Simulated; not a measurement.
Reactions of AlFH4OSi (`O[SiH](F)[AlH2]`).

Isolated molecules relaxed with PBE0-D4/def2-TZVP; ΔE leaves out vibrations. CBS: MP2 limit from def2 TZ/QZ plus the TZ coupled-cluster correction, frozen cores. This one scheme is used for every species. For Ga, Ge, Se outer-core shells are correlated without core-valence functions, which leaves a few kJ/mol of doubt a bond. Scalar relativity is left out up to krypton. Each species was taken in one conformer, which may not be the lowest. Close contacts that the SMILES don't draw, and that count in the energies: Cl···Al 2.57 Å in `O[Si](F)([AlH2])CCl`.

Q: Order these by ΔE at CCSD(T)/CBS, lowest first. (Estimate.)
A. `O[SiH](F)[AlH2]` + H₂Se → `O[SiH](F)[SeH]` + `[AlH3]`
B. `O[SiH](F)[AlH2]` + `[F][Ga]([Cl])[GeH3]` → `F[SiH]([AlH2])[GeH3]` + `[OH][Ga]([F])[Cl]`
C. `O[SiH](F)[AlH2]` + `C[SiH](F)CF` → `FC[SiH](F)[AlH2]` + `C[SiH](O)F`
D. `O[SiH](F)[AlH2]` + `O[SiH2]S` → `[AlH2][O][SiH2]S` + `O[SiH2]F`
E. `O[SiH](F)[AlH2]` + `BS[SiH3]` → `B[S][AlH2]` + `O[SiH](F)[SiH3]`
F. `O[SiH](F)[AlH2]` + `N[SiH2]F` → `F[SiH2][NH][AlH2]` + `O[SiH2]F`
G. `O[SiH](F)[AlH2]` + `O=CCCl` → `O[Si](F)([AlH2])CCl` + `C=O`
H. `O[SiH](F)[AlH2]` + `CC[SiH2][SiH2]F` → `CC[SiH](F)[AlH2]` + `O[SiH2][SiH2]F`

A: D (-43.4 kcal/mol), F (-29.6 kcal/mol), A (-19.8 kcal/mol), E (-14.8 kcal/mol), G (-8.9 kcal/mol), C (-0.8 kcal/mol), H (+6.1 kcal/mol), B (+22.0 kcal/mol).

Largest T1 diagnostic: 0.015, for `C=O`.

Wall-clock times of runs on species here (3 to 14 atoms): PBE0-D4/def2-TZVP relaxation (24 runs), 1.1 s to 7.6 min each; PBE0-D4/def2-TZVP vibrational analysis (20 runs), 4 s to 5 min each. They ran on 2 to 4 threads of various AMD EPYC, Arm Neoverse and Intel Xeon processors (where recorded). Some hosts were shared with other jobs. The program was a development build.
